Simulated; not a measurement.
Fm50+, 50 electrons, occupied as [Kr] 4d10 4f4. All-electron calculation, scalar-relativistic Kohn-Sham, LDA (Slater exchange, VWN5 correlation), spin-polarised, spherical densities, finite nucleus; open shells are filled with parallel spins first (spin-orbit coupling, left out, can overturn this in heavy ions); Fermi nuclear charge, rms radius 5.89 fm (estimated from 0.836 A^(1/3) + 0.57 fm). Program: a radial shooting solver on a logarithmic mesh with Libxc functionals.

Unscreened Slater integrals over Kohn-Sham orbitals (eV). They are taken over the spin-up orbitals.

integral    value
F0(4f,4f)  92.252
F2(4f,4f)  49.610
F4(4f,4f)  32.574
F6(4f,4f)  23.901
F0(4f,4d)  87.308
F2(4f,4d)  43.391
F4(4f,4d)  28.142
G1(4f,4d)  43.488
G3(4f,4d)  30.344
G5(4f,4d)  22.400
F0(4f,4p)  87.527
F2(4f,4p)  44.069
G2(4f,4p)  34.400
G4(4f,4p)  25.416
F0(4f,4s)  91.007
G3(4f,4s)  32.475
F0(4d,4d)  84.634
F2(4d,4d)  43.025
F4(4d,4d)  29.283
F0(4d,4p)  84.727
F2(4d,4p)  43.274
G1(4d,4p)  53.952
G3(4d,4p)  34.504
F0(4d,4s)  87.564
G2(4d,4s)  43.462
F0(4p,4p)  85.064
F2(4p,4p)  44.136
F0(4p,4s)  87.857
G1(4p,4s)  58.240
F0(4s,4s)  91.103

Derived for the open shells (J is the average intra-shell exchange parameter used in DFT+U). 4f: F4/F2 = 0.657, F6/F2 = 0.482, J = (286 F2 + 195 F4 + 250 F6)/6435 = 4.121 eV.

Cost: the calculation behind this took 0.19 s (wall time) on one thread (processor not recorded).
